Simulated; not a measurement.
Isomers of C3H6, B3LYP-D3(BJ)/def2-TZVP minima; one conformer of each, the lowest of an xTB search, which can miss the lowest at this level.

A: C=CC

B: C1CC1

Run with an electronic-structure code (Gaussian orbitals).

Q: Put the candidates in order of electronic energy, lowest first, for B2PLYP/def2-TZVPP.

A: A (0.00 kcal/mol), B (8.00 kcal/mol)

The program is a first-principles code.
